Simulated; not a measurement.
The numbers below are computed, except where a source is named.
Question: Mc6+, configuration [Rn] 5f13 6d10 (not the ground configuration). Code: a radial shooting solver on a logarithmic mesh with Libxc functionals. Model: scalar-relativistic Kohn-Sham, PBEsol, spin-polarised, spherical densities, finite nucleus; open shells are filled with parallel spins first (spin-orbit coupling, left out, can overturn this in heavy ions); Fermi nuclear charge, rms radius 6.1 fm (estimated from 0.836 A^(1/3) + 0.57 fm). Some entries of the table are withheld. Estimate them.

| orbital | occ. | eigenvalue (hartree) | r(max) (bohr) |
|---|---|---|---|
| 1s down | 1 | -7602.313 | 0.004879 |
| 1s up | 1 | -7602.313 | 0.004879 |
| 2s up | 1 | -1571.476 | 0.03247 |
| 2s down | 1 | -1571.475 | 0.03247 |
| 2p up | 3 | -1157.486 | 0.03070 |
| 2p down | 3 | -1157.485 | 0.03070 |
| 3s up | 1 | -426.3694 | 0.09461 |
| 3s down | 1 | -426.3585 | 0.09461 |
| 3p up | 3 | -316.3754 | 0.1042 |
| 3p down | 3 | -316.3629 | 0.1042 |
| 3d up | 5 | -253.3351 | 0.08665 |
| 3d down | 5 | -253.3248 | 0.08665 |
| 4s up | 1 | -125.7415 | 0.2100 |
| 4s down | 1 | -125.7336 | 0.2100 |
| 4p up | 3 | -90.19268 | 0.2377 |
| 4p down | 3 | -90.18614 | 0.2377 |
| 4d up | 5 | -66.24645 | 0.2407 |
| 4d down | 5 | -66.23907 | 0.2407 |
| 4f up | 7 | -44.53100 | 0.2022 |
| 4f down | 7 | -44.51998 | 0.2022 |
| 5s up | 1 | -35.81793 | 0.4169 |
| 5s down | 1 | -35.79021 | 0.4168 |
| 5p up | 3 | -23.86760 | 0.4815 |
| 5p down | 3 | -23.83393 | 0.4814 |
| 5d up | 5 | -15.02122 | 0.5282 |
| 5d down | 5 | -14.98630 | 0.5281 |
| 6s up | 1 | -9.23700 | 0.8124 |
| 6s down | 1 | -9.21451 | 0.8127 |
| 5f up | 7 | (1) | (2) |
| 5f down | 6 | (3) | (4) |
| 6p up | 3 | -5.80783 | 0.9834 |
| 6p down | 3 | -5.79496 | 0.9843 |
| 6d up | 5 | -3.29671 | 1.211 |
| 6d down | 5 | -3.29089 | 1.213 |

Answer: 
(1) 5f up eigenvalue (hartree): -6.97467
(2) 5f up r(max) (bohr): 0.5740
(3) 5f down eigenvalue (hartree): -6.94164
(4) 5f down r(max) (bohr): 0.5740

Cost: the run behind this took 0.28 s on one thread (processor not recorded).
